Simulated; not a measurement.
Gas-phase electronic energies from the program, PBE0-D4/def2-TZVP geometries. CCSD(T)/CBS adds triple-zeta CCSD(T) − MP2 to the extrapolated MP2 energy (def2 sets, frozen cores). This one scheme is used for every species. Functionals use def2-TZVPP. B3LYP here is the variant with VWN-RPA as its local correlation; programs differ in this. For Ge outer-core shells are correlated without core-valence functions, which leaves a few kJ/mol of doubt a bond. Scalar relativity is left out up to krypton. Each species was taken in one conformer, which may not be the lowest.

`C#C[O][GeH2][CH3]` + `O=CO` → `[CH3][GeH2][O]C=O` + `C#CO`  (ligand exchange at a Ge–O bond)

(1) Is it downhill or uphill in electronic energy at CCSD(T)/CBS, and by how much? (Best estimate.)

(2) What do these levels give: PBE-D4, PBE0-D4, B3LYP-D4, ωB97X-V, PBE, B3LYP, CCSD/def2-TZVPP, CCSD(T)/def2-TZVPP, HF/def2-QZVPP, SCS-MP2/def2-QZVPP, HF/CBS(def2), MP2/CBS(def2)? (An estimate is asked.)

Largest T1 diagnostic among the species: 0.016.

Answers

(1) The program gave: Uphill: ΔE = +7.2 kJ/mol.

(2) The calculation gave: PBE-D4 10.2, PBE0-D4 9.6, B3LYP-D4 10.1, ωB97X-V 7.7, PBE 10.6, B3LYP 10.9, CCSD/def2-TZVPP 7.6, CCSD(T)/def2-TZVPP 7.4, HF/def2-QZVPP 10.5, SCS-MP2/def2-QZVPP 9.7, HF/CBS(def2) 10.5, MP2/CBS(def2) 9.9 kJ/mol.

Wall-clock times of runs on species here (5 to 11 atoms): PBE-D4/def2-TZVPP single point (4 runs), 0.5 to 3.1 s each; CCSD(T)/def2-QZVPP single point (2 runs), 33 s to 8 min each. They ran on 2 to 4 threads of various AMD EPYC and Arm Neoverse processors. The hosts were shared, and the program was a development build.
